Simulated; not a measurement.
Species: Bi6O4(OH)4(CF3CO2)6, charge 0, multiplicity 1, gas phase. Level: PBE-D3(BJ)/def2-SVP. def2 core potentials replace the inner electrons of Bi. 1 Ha = 27.2114 eV.

```tsv
state (all at the geometry of the parent)	total energy (Ha)
parent, N electrons	-5043.57439
N − 1 electrons	-5043.26556
N + 1 electrons	-5043.63623
```

The Kohn–Sham HOMO–LUMO gap of the parent is 3.62 eV, and the atom farthest from the centroid lies 7.3 Å from it.

**Question.** Work out the vertical ionisation energy, the vertical electron affinity and the fundamental gap. Read what the fundamental gap exceeds the Kohn–Sham gap by as a charging energy e²/C, and give C and the radius of a conducting sphere of that capacitance.

**Answer.** IE = E(N − 1) − E(N) = 0.30883 Ha = 8.40 eV. EA = E(N) − E(N + 1) = 0.06184 Ha = 1.68 eV. Both are measured against an electron at rest far away. Fundamental gap IE − EA = 6.72 eV. The basis has no diffuse functions, which puts the anion too high, so the affinity is too small and the gap too large. Charging energy U = 6.72 − 3.62 = 3.10 eV. C = e²/U = 0.1602 aF·eV / 3.10 eV = 0.052 aF. A sphere has C = 4πε₀R, so R = 14.40 eV·Å / U = 4.6 Å, against 7.3 Å to the farthest nucleus. The reading is a model: it holds as far as a semilocal functional adds the electron as a classical charge, and a dielectric around the species lowers U.
